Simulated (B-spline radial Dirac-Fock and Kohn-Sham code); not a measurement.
# EELS cross sections of the Lu N4 (4d3/2) edge

System: atomic lutetium, [Xe] 4f14 5d1 6s2. Calculated with an atomic code on a B-spline grid, using the first Born approximation with generalised oscillator strengths from a Dirac-Hartree-Slater potential (longitudinal and transverse terms; continuum final states only, so no white lines or fine structure). The edge is taken at 206.1 eV (tabulated value).

The run's input, task.json:

```json
{"items": [{
  "Z": 71,
  "q": 0,
  "cfg": [[1, 0, 2], [2, 0, 2], [2, 1, 6], [3, 0, 2], [3, 1, 6], [3, 2, 10], [4, 0, 2], [4, 1, 6], [4, 2, 10], [4, 3, 14], [5, 0, 2], [5, 1, 6], [5, 2, 1], [6, 0, 2]],
  "A": 175,
  "rrms": 5.37,
  "do": "eels",
  "beams": [[60, 10], [60, 100], [80, 10], [80, 100], [100, 5], [100, 20], [100, 100], [120, 5], [120, 10], [120, 20], [200, 10], [200, 50], [200, 100], [300, 50]],
  "edges": {"N4": 206.1}
}]}
```

Command: `python xray2_run.py task.json out`

Edge shape dσ/dE in barn per eV:

```
E − edge (eV)  60 kV, 10 mrad  100 kV, 20 mrad  120 kV, 5 mrad
            1            50.3             63.0            28.0
            3            50.2             62.6            28.0
            6            52.2             64.9            29.2
           10            56.5             70.1            31.6
           15            59.4             74.1            33.2
           20            57.2             72.3            32.0
           30            46.2             60.2            25.7
           40            35.2             47.5            19.5
           50            26.7             37.4            14.7
           65            19.0             27.8            10.4
           80            15.5             23.2            8.41
          100            14.1             21.2            7.67
          125            14.2             21.3            7.80
          150            14.6             22.0            8.06
          200            14.5             22.2            8.01
          250            13.1             20.5            7.24
          300            11.1             17.9            6.20
```

For the first setting the maximum lies 15 eV above the edge. The intensity 300 eV above the edge is 19 % of the maximum.
